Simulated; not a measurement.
The same ligand exchange along the group B, Al, Ga, In.

Gas-phase electronic energies from the program, PBE0-D4/def2-TZVP geometries. CCSD(T)/CBS is the MP2 limit (def2-TZVPP, def2-QZVPP) plus CCSD(T) − MP2 in def2-TZVPP, frozen cores. This one scheme is used for every species. Functionals use def2-TZVPP. B3LYP here is the variant with VWN-RPA as its local correlation; programs differ in this. def2 core potentials past Kr. For Ga, In outer-core shells are correlated without core-valence functions, which leaves a few kJ/mol of doubt a bond. Scalar relativity is left out up to krypton. Each species was taken in one conformer, which may not be the lowest.

```
                                                        reaction  ωB97X-V (kJ/mol)  HF/CBS(def2) (kJ/mol)  CCSD/CBS(def2) (kJ/mol)  B3LYP-D4 (kJ/mol)  CCSD(T)/CBS(def2) (kJ/mol)
                   `CNB(F)F` + silanol → `FB(F)O[SiH3]` + CH₃NH₂               -10                    -23                      -12                -10                         -10
`C[NH][Al]([F])[F]` + silanol → `[F][Al]([F])[O][SiH3]` + CH₃NH₂               -62                    -80                      -66                -63                         -64
`C[NH][Ga]([F])[F]` + silanol → `[F][Ga]([F])[O][SiH3]` + CH₃NH₂               -20                    -35                      -17                -19                         -16
`C[NH][In]([F])[F]` + silanol → `[F][In]([F])[O][SiH3]` + CH₃NH₂               -22                    -38                      -22                -19                         -20
```

Largest T1 diagnostic: 0.017, for `[F][In]([F])[O][SiH3]`.

Wall times of runs on species here (6 to 9 atoms): PBE0-D4/def2-TZVPP single point (10 runs), 1 to 5 s each; wB97X-V/def2-TZVPP single point (10 runs), 3 to 14 s each; PBE0-D4/def2-TZVP relaxation (10 runs), 4.4 to 98 s each; PBE0-D4/def2-TZVP vibrational analysis (10 runs), 22 s to 3.8 min each. They ran on 2 to 4 threads of Arm Neoverse V1 or Arm Neoverse V2 (where recorded). Some hosts were shared, and the program was a development build.
